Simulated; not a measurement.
Reactions of CH$_{8}$O$_{3}$Si$_{2}$, SMILES `CO[SiH](O)O[SiH3]`.

Program: an electronic-structure code. Geometries: PBE0-D4/def2-TZVP. ΔE: electronic, gas phase. CCSD(T)/CBS adds triple-zeta CCSD(T) − MP2 to the extrapolated MP2 energy (def2 sets, frozen cores). This one scheme is used for every species. DFT in def2-TZVPP. For V outer-core shells are correlated without core-valence functions, which leaves a few kJ/mol of doubt a bond. Scalar relativity is left out up to krypton. One conformer a species, not always the lowest.

| reaction | CCSD(T)/CBS(def2) (kJ/mol) |
| --- | --- |
| `CO[SiH](O)O[SiH3]` + `C=C(O)CC=O` → `CO[Si](O)(O)O[SiH3]` + `C=CCC=O` | ? |
| `CO[SiH](O)O[SiH3]` + `NB(N)N` → `CO[SiH](N)O` + `NB(N)O[SiH3]` | 24 |
| `CO[SiH](O)O[SiH3]` + `CC(F)C(F)F` → `C[SiH](O)O[SiH3]` + `COC(F)C(F)F` | 127 |
| `CO[SiH](O)O[SiH3]` + `OC([SiH3])S` → `[SiH3]OC([SiH3])S` + `CO[SiH](O)O` | 3 |
| `CO[SiH](O)O[SiH3]` + `C[NH][AlH][SH]` → `CO[SiH](O)S` + `C[NH][AlH][O][SiH3]` | ? |
| `CO[SiH](O)O[SiH3]` + `[NH]=[V]([NH2])([OH])[Cl]` → `CO[SiH](Cl)O[SiH3]` + `[NH]=[V]([NH2])([OH])[OH]` | 46 |

Question: Fill in the missing values. (An estimate is asked.)

Answer: The calculation gave: `CO[SiH](O)O[SiH3]` + `C=C(O)CC=O` → `CO[Si](O)(O)O[SiH3]` + `C=CCC=O`: -170.3 kJ/mol; `CO[SiH](O)O[SiH3]` + `C[NH][AlH][SH]` → `CO[SiH](O)S` + `C[NH][AlH][O][SiH3]`: +23.7 kJ/mol.

Largest T1 diagnostic: 0.030, for `[NH]=[V]([NH2])([OH])[Cl]`, so its coupled-cluster energy is less sure.

Wall times of runs on species here (9 to 15 atoms): PBE0-D4/def2-TZVPP single point (19 runs), 0.8 to 11 s each on 2 to 8 threads, plus one NVIDIA H100 GPU for 4 of the runs; CCSD(T)/def2-TZVPP single point (19 runs), 6 s to 6.1 min each on 2 to 8 threads, plus one NVIDIA H100 GPU for 5 of the runs. They ran on various AMD EPYC, Arm Neoverse and Intel Xeon processors (where recorded). Some hosts and some GPUs were shared with other jobs. The program was a development build.
